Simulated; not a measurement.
Reactions of BClH4N2, SMILES `NB(N)Cl`.

Isolated molecules relaxed with PBE0-D4/def2-TZVP; ΔE leaves out vibrations. CBS: MP2 limit from def2 TZ/QZ plus the TZ coupled-cluster correction, frozen cores. This one scheme is used for every species. Functionals use def2-TZVPP. B3LYP here is the variant with VWN-RPA as its local correlation; programs differ in this. def2 core potentials past Kr. For Br, Ge, Sn, Ti outer-core shells are correlated without core-valence functions, which leaves a few kJ/mol of doubt a bond. Scalar relativity is left out up to krypton. Each species was taken in one conformer, which may not be the lowest.

| reaction | B3LYP-D4 (kJ/mol) |
| --- | --- |
| `NB(N)Cl` + `NC(F)(F)O[SiH3]` → `NB(Cl)O[SiH3]` + `NC(N)(F)F` | -34 |
| `NB(N)Cl` + `O=C([SiH3])S` → `NB(S)Cl` + `NC(=O)[SiH3]` | 5 |
| `NB(N)Cl` + `NB(O)CO` → `NB(N)CO` + `NB(O)Cl` | -6 |
| `NB(N)Cl` + `[OH][Ti]([OH])([F])[F]` → `NB(F)Cl` + `[NH2][Ti]([OH])([OH])[F]` | 63 |
| `NB(N)Cl` + `[ZnH][O][GeH3]` → `NB(Cl)[O][GeH3]` + `[NH2][ZnH]` | 18 |
| `NB(N)Cl` + `[AlH3]` → `N[B](N)[AlH2]` + HCl | 117 |
| `NB(N)Cl` + `CCC[SiH2]O` → `NB(N)O` + `CCC[SiH2]Cl` | -26 |
| `NB(N)Cl` + silanol → `NB(N)O[SiH3]` + HCl | -25 |
| `NB(N)Cl` + `C[CH2][GeH3]` → `CB(N)N` + `Cl[CH2][GeH3]` | 110 |
| `NB(N)Cl` + `[CH3][Sn][Br]` → `CB(N)Cl` + `[NH2][Sn][Br]` | 5 |

Question: Give the CCSD(T)/CBS values in the same order. (Best estimate.)

Answer: The calculation gave: -35, 5, -5, 56, 19, 116, -28, -23, 112, 5 kJ/mol.

Largest T1 diagnostic: 0.024, for `[NH2][Ti]([OH])([OH])[F]`.

Wall-clock times of runs on species here (2 to 15 atoms): PBE0-D4/def2-TZVPP single point (30 runs), 0.2 to 4.4 s each on 2 to 4 threads; PBE0-D4/def2-TZVP vibrational analysis (27 runs), 1.5 s to 2.5 min each on 2 to 4 threads, plus one NVIDIA H100 GPU for one of the runs. They ran on various AMD EPYC, Arm Neoverse and Intel Xeon processors (where recorded). Some hosts and some GPUs were shared with other jobs. The program was a development build.
